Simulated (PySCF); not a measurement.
Compound: OsCp(CO)2(SiH3), C7H8O2OsSi (singlet state).
Bonds: Os1–C2, Os1–C3, Os1–C4, Os1–C5, Os1–C6, Os1–C12, Os1–C14, Os1–Si16, C2–C3, C2–C6, C3–C4, C4–C5, C5–C6, C12–O13, C14–O15. Hydrogens: H7 on C2; H8 on C3; H9 on C4; H10 on C5; H11 on C6; H17, H18, H19 on Si16.

NICS is the negative of the GIAO shielding at a point without a nucleus: at the ring centre (0) and 1 Å above and below it (1); zz is the component along the ring normal. Level: GIAO KT2/pcSseg-1 (def2-TZVP on Os) (PySCF, non-relativistic apart from core potentials, gas phase) on the PBE0-D3(BJ)/def2-SVP geometry, one conformer. Atoms past krypton carry core potentials. Spin–orbit coupling is left out although an atom past zinc is present.

Ring bond lengths (Å): C2–C3 1.435, C3–C4 1.419, C4–C5 1.435, C5–C6 1.425, C6–C2 1.425.

Task: Give the NICS values of each ring in ppm.

Result: 
```
          ring                   type  NICS(0)  NICS(1), two faces  NICS(1)zz, two faces  rms pucker (Å)  centre to ring atoms, mean (Å)
C2–C3–C4–C5–C6  5-membered carbocycle    -25.6       -12.6 / -54.9         -32.6 / -63.7            0.00                            1.21
```

Task: What do they say, and how far can they be read as aromaticity?

Result: 
- C2–C3–C4–C5–C6: mean NICS(1)zz -48.1 ppm, shielded. C2, C3, C4, C5, C6 have four or more neighbours; no verdict on aromaticity is drawn. The two faces differ by 31.1 ppm, so no symmetry operation interchanges them. NICS(0) lies 8 ppm above the mean NICS(1).

Task: At the first NICS(1) probe listed for ring C2–C3–C4–C5–C6, 1 Å off the ring, what do the in-plane components average?

Result: The isotropic value is a third of the trace: (3 × -12.6 − (-32.6))/2 = -2.6 ppm.

Task: List the ring angles.

Result: 
- C2–C3–C4–C5–C6: C2 107.8°, C3 108.1°, C4 108.1°, C5 107.7°, C6 108.3°; sum 540.0° against 540° for a flat convex ring.

Task: What are the shieldings of the ring atoms and their hydrogens in the same run (means over atoms taken as equivalent)?

Result: 
```
  atoms                     environment  σ isotropic (ppm)  principal values of the symmetric part, first atom (ppm)
C2 (×5)  carbon bonded to 2 C, Os and H              101.2                                         67.4, 89.2, 164.6
H7 (×5)              hydrogen on carbon              26.28                                          21.5, 22.5, 36.3
```

Task: How do the values depend on the level or the medium?

Result: 
```csv
level,"NICS(0), C2–C3–C4–C5–C6","mean NICS(1)zz, C2–C3–C4–C5–C6"
"KT2/pcSseg-1 (def2-TZVP on Os), gas",-25.6,-48.1
"PBE0/pcSseg-1 (def2-TZVP on Os), gas",-25.9,-48.7
```

The geometry is the same throughout.

Time: 1.8 min of wall time; peak memory 1.3 GiB. Hardware: one thread, Arm Neoverse V1 (aarch64), no GPU, shared host. This is the whole shielding run at KT2/pcSseg-1 (def2-TZVP on Os), SCF included.
